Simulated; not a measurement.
Values are calculated unless marked as measured or tabulated.
All-electron atom: Th73+ in [Ne] 3s2 3p5.

Code: a radial shooting solver on a logarithmic mesh with Libxc functionals. Model: non-relativistic Kohn-Sham, TPSS, spin-polarised, spherical densities, point nucleus; open shells are filled with parallel spins first (spin-orbit coupling, left out, can overturn this in heavy ions); meta-GGA in the generalised Kohn-Sham scheme; relativity is left out, which matters for an element this heavy.

Energy parts (hartree):
part                       energy
total                 -17908.1341
kinetic                17907.3185
electron-nucleus      -37208.4412
Hartree                 1586.0291
exchange-correlation    -193.0405

Orbitals (lengths in bohr, moments of r in powers of bohr; <r^-3> diverges for s and p1/2; r(max) is where P^2 peaks; r(90%) holds 90 % of the orbital's charge):
1s up: occ. 1; eigenvalue (hartree) -3756.785; <r^4> 3.575e-07; r(90%) 0.0298; r(max) 0.01116
1s down: occ. 1; eigenvalue (hartree) -3756.627; <r^4> 3.575e-07; r(90%) 0.0298; r(max) 0.01116
2s up: occ. 1; eigenvalue (hartree) -828.6101; <r^4> 0.00005321; r(90%) 0.106; r(max) 0.06007
2s down: occ. 1; eigenvalue (hartree) -828.5334; <r^4> 0.00005317; r(90%) 0.106; r(max) 0.06007
2p up: occ. 3; eigenvalue (hartree) -810.7281; <r^-3> 26750; <r^4> 0.00003287; r(90%) 0.0944; r(max) 0.04650
2p down: occ. 3; eigenvalue (hartree) -810.5795; <r^-3> 26740; <r^4> 0.00003286; r(90%) 0.0944; r(max) 0.04651
3s up: occ. 1; eigenvalue (hartree) -340.9462; <r^4> 0.001326; r(90%) 0.236; r(max) 0.1561
3s down: occ. 1; eigenvalue (hartree) -340.5020; <r^4> 0.001328; r(90%) 0.236; r(max) 0.1561
3p up: occ. 3; eigenvalue (hartree) -333.8279; <r^-3> 7076; <r^4> 0.001111; r(90%) 0.227; r(max) 0.1456
3p down: occ. 2; eigenvalue (hartree) -333.3700; <r^-3> 7071; <r^4> 0.001113; r(90%) 0.227; r(max) 0.1456
3d up: occ. 0; eigenvalue (hartree) -322.8128; <r^-3> 1305; <r^4> 0.0006494; r(90%) 0.200; r(max) 0.1121
3d down: occ. 0; eigenvalue (hartree) -322.4540; <r^-3> 1307; <r^4> 0.0006494; r(90%) 0.200; r(max) 0.1120
4s up: occ. 0; eigenvalue (hartree) -184.1181; <r^4> 0.01383; r(90%) 0.420; r(max) 0.3041
4s down: occ. 0; eigenvalue (hartree) -183.9749; <r^4> 0.01386; r(90%) 0.420; r(max) 0.3042

The highest occupied level is 3p down at -9071.5 eV. Summed over all electrons, <r^2> = 0.2339 bohr^2, which gives a Langevin (diamagnetic) susceptibility term of -0.185 x 10^-6 cm^3/mol.

The calculation behind this took 0.1 s (wall time) on one thread (processor not recorded).
